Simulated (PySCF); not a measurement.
**Spin-rotation constants: SMILES C#C/C(C)=C\C#CC=C, C₉H₈**

Geometry:
```
atom   x (Å)   y (Å)   z (Å)
  C1  -1.376   2.574   0.138
  C2  -1.547   1.386   0.084
  C3  -1.800  -0.001   0.023
  C4  -3.241  -0.409   0.025
  C5  -0.790  -0.893  -0.032
  C6   0.563  -0.538  -0.034
  C7   1.740  -0.256  -0.037
  C8   3.102   0.082  -0.039
  C9   4.080  -0.820  -0.093
 H10  -1.209   3.609   0.183
 H11  -3.733  -0.047   0.927
 H12  -3.756   0.031  -0.829
 H13  -3.337  -1.492  -0.022
 H14  -1.008  -1.953  -0.080
 H15   3.321   1.143   0.007
 H16   5.116  -0.529  -0.093
 H17   3.870  -1.875  -0.138
```

Computed, not measured: GIAO PBE/pcSseg-1 magnetisability, rotational g tensor and spin-rotation constants, non-relativistic, gas phase (PySCF 2.14.0). Geometry: GFN2-xTB.

Problem. Give the nuclear spin-rotation constants along the inertial axes (H = +C I·J) beside the isotropic shieldings.

Solution. Rotational constants 3.7449, 0.7308, 0.6138 GHz. A star marks the isotopologue with that one atom substituted, in its own axes.
```tsv
atom	isotope	Caa (kHz)	Cbb (kHz)	Ccc (kHz)	mean (kHz)	σ (ppm)
H10	1H	-0.434	0.036	-0.072	-0.157	28.4
H11	1H	-0.237	-0.074	-0.012	-0.108	29.4
H12	1H	-0.238	-0.074	-0.012	-0.108	29.4
H13	1H	-0.394	0.026	-0.074	-0.147	29.8
H14	1H	-0.383	0.073	-0.069	-0.127	25.4
H15	1H	-0.380	0.071	-0.066	-0.125	25.2
H16	1H	0.232	-0.047	-0.072	0.037	25.9
H17	1H	-0.369	0.073	-0.072	-0.123	25.7
C1	13C*	1.140	0.117	0.200	0.485	87.1
C2	13C*	1.459	0.002	0.236	0.566	92.1
C3	13C*	1.430	0.331	0.090	0.617	46.9
C4	13C*	0.553	0.120	0.106	0.260	154.9
C5	13C*	1.243	0.312	0.100	0.552	60.0
C6	13C*	0.634	0.231	0.215	0.360	80.0
C7	13C*	0.676	0.231	0.226	0.377	73.6
C8	13C*	1.366	0.308	0.084	0.586	58.8
C9	13C*	1.484	0.312	0.085	0.627	49.7
```
For the geometry as given, no vibrational averaging.

Time and hardware: the PySCF run behind this (17 atoms in its input) needed 49 s of wall time on one thread of Arm Neoverse V1, with a peak memory of 0.7 GiB. The host was shared, so the time is rough.
